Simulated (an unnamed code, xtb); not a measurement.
One start relaxed at several levels (xtb for GFN2-xTB, else the unnamed code in def2-TZVP with def2 ECPs; the unnamed code runs unrestricted): W(O)2(OH)2, start shape: square planar.

```xyz
7

W      0.4064    -0.3518     0.2213
O      2.0161    -0.6439    -0.2227
O      0.4959    -1.5989     1.3660
O     -1.3645    -0.0305     0.7097
H     -2.3307    -0.0106     0.7452
O      0.3081     1.0193    -1.0372
H      0.4688     1.6164    -1.7824
```
Charge 0, spin multiplicity 3.

Bonds are judged by distance (1.2 times the sum of covalent radii, 1.32 for bridging hydrogen, 1.5 where pieces are held stiffly; atoms across a flat four-ring of two O, N, S or halogen bridges, and doubly bridged s-block atoms, are not joined).

The multiplicity alone is fixed; the levels may sit in different spatial states.

```csv
level,first stationary point,lowering from it (kcal/mol),final structure,point group,O–W bonds (Å),O–H bonds (Å),lowest mode (cm⁻¹),"rough cost (core-s, shared machine)"
GFN2-xTB,minimum,0.0,"same bonds, four-coordinate with largest angles of 166° and 165°",C1,1.741 to 1.857,0.963 to 0.964,65,-
PBE-D3(BJ),minimum,0.0,___,___,___,___,___,300
```

Question: Estimate the withheld PBE-D3(BJ) entries.

Answer: 
- PBE-D3(BJ), final structure: same bonds, four-coordinate with largest angles of 136° and 136°
- PBE-D3(BJ), point group: C2
- PBE-D3(BJ), O–W bonds (Å): 1.803 to 1.907
- PBE-D3(BJ), O–H bonds (Å): 0.970
- PBE-D3(BJ), lowest mode (cm⁻¹): 159

Spin–orbit coupling is left out, which matters for heavy atoms. The multiplicity was held at 3; other spin states were not compared, and one may lie lower.
GFN2-xTB: This xTB method has no spin polarisation; the multiplicity only sets the occupations.
PBE-D3(BJ): At the end point <S²> = 2.01.
